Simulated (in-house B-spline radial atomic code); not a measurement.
# PBE hybrid excitations of Rf III (Rf2+)

Method: PBE hybrid with 0.7 exact exchange. Computed with an all-electron radial atomic-structure program (B-spline basis): linear response of the closed shell [Rn] 5f14 7s2 with the functional's adiabatic kernel; scalar-relativistic (spin-free one-electron X2C), finite nucleus, no spin-orbit coupling, no double excitations, S, P, D and F terms only; shells from n = 5 respond. Only terms of natural parity with L up to 3 were computed.

Spin-orbit coupling is strong here, so these LS terms don't match observed levels.

Command:
```bash
python run_td.py task.json out
```
Settings (radii: box in bohr, nucleus in fm):
```
Z                        104
electrons                102
configuration            [Rn] 5f14 7s2
hamiltonian              x2c
method                   pbeh
box_radius               29.48
exact_exchange_fraction  0.7
rms_radius               5.95324
intervals                72
```

Time taken, with all properties: 5.1 s on 1 thread of Arm Neoverse N1 (shared host).

The lowest states, in the order of their Tamm-Dancoff energies; the method's threshold (minus the highest occupied level) is 22.221 eV. Labels give the largest channel, * marks a mixed state, and oscillator strengths are full-response dipole values. Semilocal kernels can invert the small singlet-triplet splittings of Rydberg terms. Energies in eV:

```csv
state,full response,Tamm-Dancoff,oscillator strength
7s → 6d 3D,0.496,0.917,-
7s → 6d 1D,1.943,2.048,-
7s → 7p 3P,5.968,6.092,-
7s → 7p 1P,7.699,7.861,2.28
7s → 8s 3S,12.146,12.155,-
7s → 8s 1S,12.575,12.595,-
7s → 7d 3D,13.528,13.534,-
7s → 7d 1D,13.543,13.549,-
7s → 8p 3P,14.617,14.625,-
7s → 8p 1P,?,?,?
7s → 6f 3F,14.913,14.919,-
7s → 6f 1F,15.045,15.049,-
7s → 9s 3S,16.590,16.592,-
7s → 9s 1S,16.693,16.700,-
7s → 8d 1D,?,?,-
7s → 8d 3D,17.225,17.227,-
```

Question: Where does 7s → 8p 1P lie?

Answer: At 14.786 eV in full response, 14.808 eV in Tamm-Dancoff, oscillator strength 0.0174.

Question: Where does 7s → 8d 1D lie?

Answer: At 17.224 eV in full response, 17.227 eV in Tamm-Dancoff.

Question: How large is the singlet-triplet splitting of 7s → 6d (D terms) in Tamm-Dancoff?

Answer: 1.13 eV, from the unrounded values.

Question: What polarisabilities and dispersion coefficient does the method give?

Answer: Dipole 33.09 bohr³, quadrupole 517.6 bohr⁵, C6 295.7 hartree·bohr⁶ for two such species.
